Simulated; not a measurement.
Results of a calculation; reference values are marked as such.
Problem. The neptunium ion Np13+ is in [Hg]. Level of theory: scalar-relativistic Kohn-Sham, PBE, spin-polarised, spherical densities, finite nucleus; Fermi nuclear charge, rms radius of each element as measured or else 0.836 A^(1/3) + 0.57 fm (a radial shooting solver on a logarithmic mesh with Libxc functionals). Open shells are filled with parallel spins first. One electron is removed from 5s, 6s, 5d, 5p in turn, with full relaxation. Which removal costs least, and what does each cost?

Solution. 6s 237.87 eV; 5d 318.05 eV; 5p 435.44 eV; 5s 546.53 eV. The 6s electron leaves first.

Time and hardware: 5 timed runs behind this needed 0.36 to 0.37 s of wall time each (median 0.37 s), on one thread (processor not recorded).
